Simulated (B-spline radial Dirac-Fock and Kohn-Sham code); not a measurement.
Level of theory: ΔSCF Dirac-Fock with Breit, self-energy and vacuum polarisation, finite nucleus, configuration average; a radial atomic solver. Free neutral atoms.

Question: Order these X-ray lines by photon energy, lowest first.
A. Cf Lβ7
B. Sr Kβ2'
C. Es Lβ6
D. Cd Kβ1
E. Cm Lβ2
F. At Lγ1

Answer: B (16085.7 eV), F (16245.7 eV), E (18098.9 eV), C (18494.1 eV), A (19483.9 eV), D (26090.9 eV).

Values without a named source are computed, but for edge energies of neutral atoms, which are taken from tables.
